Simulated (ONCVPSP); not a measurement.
**An odd input for ONCVPSP 4.0.1 (thorium (Th))**

Command:

```bash
oncvpsp.x < Th.dat > Th.out
```

Input:

```
# ATOM AND REFERENCE CONFIGURATION
# atsym  z   nc   nv     iexc    psfile
  Th 90.00   13    4  -001012      upf
#
#   n    l    f
    1    0    2.00
    2    0    2.00
    2    1    6.00
    3    0    2.00
    3    1    6.00
    3    2   10.00
    4    0    2.00
    4    1    6.00
    4    2   10.00
    4    3   14.00
    5    0    2.00
    5    1    6.00
    5    2   10.00
    6    0    2.00
    6    1    6.00
    6    2    2.00
    7    0    1.50
#
# PSEUDOPOTENTIAL AND OPTIMIZATION
# lmax
    3
#
#   l,   rc,      ep,       ncon, nbas, qcut
    0    2.75    0.00    3    8    5.00
    1    3.15    0.00    3    6    4.50
    2    4.00    0.00    4    9    4.60
    3    3.85    0.02    4    9    3.20
#
# LOCAL POTENTIAL
# lloc, lpopt,  rc(5),   dvloc0
    4    1    2.20    2.00
#
# VANDERBILT-KLEINMAN-BYLANDER PROJECTORs
# l, nproj, debl
    0    2    1.30
    1    2    1.30
    2    2    1.40
    3    2    3.60
#
# MODEL CORE CHARGE
# icmod, fcfact, rcfact
    5    0.45    1.05
#
# LOG DERIVATIVE ANALYSIS
# epsh1, epsh2, depsh
   -3.00    5.00    0.02
#
# OUTPUT GRID
# rlmax, drl
    6.00    0.01
#
# TEST CONFIGURATIONS
# ncnf
    4
# nvcnf
#   n    l    f
    4
    6    0    2.00
    6    1    6.00
    6    2    2.00
    7    0    2.00
#
    4
    6    0    2.00
    6    1    6.00
    6    2    2.00
    7    0    1.00
#
    4
    6    0    2.00
    6    1    6.00
    6    2    2.00
    7    0    0.00
#
    4
    6    0    2.00
    6    1    6.00
    6    2    1.00
    7    0    0.00
#
```

This is an input that runs to its end, with one change: model core set to icmod 5, fcfact 0.45, rcfact 1.05.

Task: How does the run end?

Result: The program refuses the input: "test_data: must have 0<= icmod <=4".

```
ONCVPSP  (Optimized Norm-Conservinng Vanderbilt PSeudopotential)
scalar-relativistic version 4.0.1

test_data: must have 0<= icmod <=4
ERROR: test_data found   1 ERROR; stopping
```
